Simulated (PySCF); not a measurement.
One formula, C3H10BN, several structures.

PySCF, CAM-B3LYP/def2-SVPD, density fitting, gas phase; each molecule at its own PBE0-D3(BJ)/def2-SVP geometry, one conformer. Singlet excitations by full TDDFT with frozen cores, triplets by Tamm–Dancoff TDDFT and ionisation energies by ΔSCF, from the lowest of the holes tried. 

Torsions of the conformers computed, which needn't be the lowest (atom-mapped SMILES):
- `[CH3:1][CH2:2][CH2:3][BH:4][NH2:5]`: C1–C2–C3–B4 180°, C2–C3–B4–N5 0°, H–N5–B4–C3 0°, H–N5–B4–C3 180°
- `[BH2:1][NH:2][CH:3]([CH3:4])[CH3:5]`: B1–N2–C3–C4 117°
- `[CH3:1][NH:2][B:3]([CH3:4])[CH3:5]`: C1–N2–B3–C4 0°
- `[BH3-:1][NH2+:2][CH:3]1[CH2:4][CH2:5]1`: B1–N2–C3–C4 -86°
- `[BH2:1][NH:2][CH2:3][CH2:4][CH3:5]`: B1–N2–C3–C4 -113°, N2–C3–C4–C5 -179°
- `[CH2:1]=[CH:2][BH2-:3][NH2+:4][CH3:5]`: C1–C2–B3–N4 0°, C2–B3–N4–C5 179°

Reference: `CCCBN`, with HOMO energy -9.70 eV, LUMO energy 1.07 eV, lowest singlet excitation 7.40 eV, lowest triplet excitation 6.58 eV, mean polarisability 61.6 au, dipole moment 1.48 D and vertical ionisation energy 10.54 eV.

Changes against it:

| molecule | Δ electronic energy (kcal/mol) | Δ HOMO energy (eV) | Δ LUMO energy (eV) | Δ lowest singlet excitation (eV) | Δ lowest triplet excitation (eV) | Δ mean polarisability (au) | Δ dipole moment (D) | Δ vertical ionisation energy (eV) |
| --- | --- | --- | --- | --- | --- | --- | --- | --- |
| [BH3-][NH2+]C1CC1 | +57.2 | +0.59 | -0.27 | -0.39 | +0.29 | +0.9 | +4.01 | -0.33 |
| BNCCC | +13.6 | +0.47 | +0.18 | -0.16 | -0.89 | +1.4 | +0.62 | -0.52 |
| C=C[BH2-][NH2+]C | +45.8 | +1.81 | -0.43 | -1.60 | -2.22 | +4.5 | +3.31 | -1.79 |

Rows whose labels were lost:

```
row  Δ electronic energy (kcal/mol)  Δ HOMO energy (eV)  Δ LUMO energy (eV)  Δ lowest singlet excitation (eV)  Δ lowest triplet excitation (eV)  Δ mean polarisability (au)  Δ dipole moment (D)  Δ vertical ionisation energy (eV)
  P                            -3.6               +0.95               -0.11                             -0.78                             -0.35                        +0.2                -0.16                              -0.98
  Q                           +11.6               +0.43               +0.09                             -0.16                             -0.88                        +1.2                +0.59                              -0.52
```

Question: Which row belongs to which of `BNC(C)C` and `CNB(C)C`?

Answer: P = `CNB(C)C` and Q = `BNC(C)C`. P and Q are told apart most clearly by the electronic energy (-3.6 against +11.6 kcal/mol); Q comes close to the labelled row of `BNCCC` in every column.

Question: Which row has the smallest HOMO–LUMO gap and which the largest, and does the HOMO or the LUMO shift more there?

Answer: Smallest, counted from the reference: `C=C[BH2-][NH2+]C`, -2.24 eV (HOMO +1.81, LUMO -0.43), the larger shift being that of the HOMO. Largest: `BNCCC`, -0.29 eV (HOMO +0.47, LUMO +0.18), the larger shift being that of the HOMO. The gap of the reference itself lies above all of them.

Cost: 6 timed runs behind this (TDDFT CAM-B3LYP/def2-SVPD; inputs of 15 atoms) needed 33 s to 3.9 min of wall time each (median 90 s), on one thread of Arm Neoverse N1 or Arm Neoverse V2. The hosts were shared with other jobs, which can slow a run.
